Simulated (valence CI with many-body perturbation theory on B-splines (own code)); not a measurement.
Bk LXVII: calculated level list

Method: valence CI with perturbative core correlation (CI+MBPT): three valence electrons over a frozen Dirac-Fock core [Ar] 3d10, radial functions for each j: 11 s, 11 p, 10 d, 8 f, 5 g, 2 h, with the one-electron correlation potential Σ1 (screened to all orders), the two-electron term Σ2, the three-electron term Σ3, Breit, model QED; selected single and double excitations, second order for the rest, scaled by the run's own slope (own B-spline code, finite nucleus).

No measured spectrum was set against this ion. As an estimate, large intervals hold to a few tenths of a per cent, small ones and those within an open d or f shell to about a per cent.

Levels 136 to 170 of 170, with energies above the lowest level, (4s^2 4p1/2) J=1/2. "Leading %" is the weight of the configuration and term that name the level; weights of strongly mixed levels are sums over their largest components and can fall short. In the jj column 3d3/2^4 stands for four electrons in 3d with j = 3/2. Lifetimes count E1, E2, E3, M1 and M2 decay at the calculated energies, and are blank where another channel may lead or the interval is too uncertain; long ones can be off by a factor of two.

```csv
No.,Configuration,Term,J,E (eV),Leading %,Lifetime,Leading jj
136,4p4d²,²F°,5/2,1825.4,27,275 fs,4p1/2 4d5/2^2 (70 %)
137,4s4d4f,⁴G°,5/2,1826.7,48,126 fs,4s 4d3/2 4f5/2 (72 %)
138,4s4d4f,⁴G°,7/2,1828.8,45,111 fs,4s 4d3/2 4f5/2 (89 %)
139,4p²4d,²D,3/2,1834.6,32,57.7 fs,4p3/2^2 4d3/2 (99 %)
140,4s4d4f,²P°,3/2,1835.8,31,112 fs,4s 4d3/2 4f5/2 (95 %)
141,4p4d²,²P°,1/2,1837.3,40,194 fs,4p1/2 4d5/2^2 (57 %)
142,4s4d4f,⁴D°,1/2,1837.9,29,152 fs,4s 4d3/2 4f5/2 (56 %)
143,4p²4d,⁴P,1/2,1840.8,49,57.8 fs,4p3/2^2 4d3/2 (98 %)
144,4p²4d,⁴D,5/2,1841.0,27,57.8 fs,4p3/2^2 4d3/2 (96 %)
145,4s4d4f,⁴G°,9/2,1841.7,29,129 fs,4s 4d3/2 4f7/2 (96 %)
146,4s4d4f,⁴F°,7/2,1841.8,32,138 fs,4s 4d3/2 4f7/2 (90 %)
147,4p²4d,²F,7/2,1844.5,43,56.9 fs,4p3/2^2 4d3/2 (98 %)
148,4s4d4f,⁴P°,5/2,1846.9,33,134 fs,4s 4d3/2 4f7/2 (97 %)
149,4s4d4f,⁴H°,11/2,1849.2,59,134 fs,4s 4d3/2 4f7/2 (90 %)
150,4s4d4f,²G°,7/2,1851.3,30,112 fs,4s 4d3/2 4f7/2 (93 %)
151,4s4d4f,²H°,9/2,1853.4,60,136 fs,4s 4d3/2 4f7/2 (90 %)
152,4p²4d,²D,3/2,1855.8,69,58.9 fs,4p3/2^2 4d3/2 (98 %)
153,4s4d4f,²F°,5/2,1857.4,36,109 fs,4s 4d3/2 4f7/2 (92 %)
154,4s4d4f,²P°,3/2,1861.7,40,107 fs,4s 4d3/2 4f7/2 (90 %)
155,4s4d4f,⁴G°,9/2,1900.0,54,525 fs,4s 4d5/2 4f5/2 (96 %)
156,4s4d4f,⁴G°,7/2,1900.9,31,479 fs,4s 4d5/2 4f5/2 (97 %)
157,4s4d4f,⁴D°,5/2,1902.5,42,474 fs,4s 4d5/2 4f5/2 (97 %)
158,4s4d4f,⁴D°,3/2,1906.2,46,459 fs,4s 4d5/2 4f5/2 (97 %)
159,4s4d4f,²H°,11/2,1908.8,39,494 fs,4s 4d5/2 4f5/2 (82 %)
160,4p²4d,²F,7/2,1909.1,51,95.3 fs,4p3/2^2 4d5/2 (99 %)
161,4s4d4f,⁴P°,1/2,1909.3,82,486 fs,4s 4d5/2 4f5/2 (99 %)
162,4p²4d,⁴F,9/2,1909.8,64,96.9 fs,4p3/2^2 4d5/2 (99 %)
163,4s4d4f,²G°,7/2,1911.1,65,439 fs,4s 4d5/2 4f5/2 (88 %)
164,4s4d4f,²F°,5/2,1915.2,56,472 fs,4s 4d5/2 4f5/2 (96 %)
165,4s4d4f,⁴H°,13/2,1915.5,100,1.03 ps,4s 4d5/2 4f7/2 (100 %)
166,4s4d4f,²D°,3/2,1917.5,53,468 fs,4s 4d5/2 4f5/2 (86 %)
167,4p²4d,²P,1/2,1918.4,59,90.0 fs,4p3/2^2 4d5/2 (98 %)
168,4s4d4f,⁴F°,9/2,1920.0,49,656 fs,4s 4d5/2 4f7/2 (82 %)
169,4s4d4f,²H°,9/2,1921.3,52,432 fs,4s 4d5/2 4f5/2 (74 %)
170,4s4d4f,²P°,1/2,1923.8,74,443 fs,4s 4d5/2 4f5/2 (96 %)
```

Where two levels of one J and parity lie close, their mixing, g and order are uncertain.

The run behind this took 83 s on one thread of Arm Neoverse V2. The host was shared, so the time is rough.
